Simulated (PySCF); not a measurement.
# Finite-field polarisability of Cl²⁺ (chlorine, charge +2)

[Ne] 3s2 3p3, high-spin 4S determinant. Computed with PySCF 2.14 in x2c-QZVPPall with one added diffuse shell each of s, p, d, f type (10s7p5d3f1g, 86 functions), with scalar relativity by spin-free X2C-1e. Frozen: [Ne]. Energy changes in a uniform field (μhartree):

```tsv
axis	F (au)	HF	MP2	CCSD	CCSD(T)
x	0.0058	-99.932	-96.598	-96.431	-96.313
x	0.0116	-399.763	-386.434	-385.767	-385.297
```

Problem. Derive α along x at CCSD(T) from the two fields.

Solution. With ΔE = −αF²/2 − γF⁴/24, α = −(16 ΔE(F) − ΔE(2F))/(6F²) = 5.726 bohr³.

Problem. And the mean polarisability at each level?

Solution. HF 5.941, MP2 5.743, CCSD 5.733, CCSD(T) 5.726 bohr³.
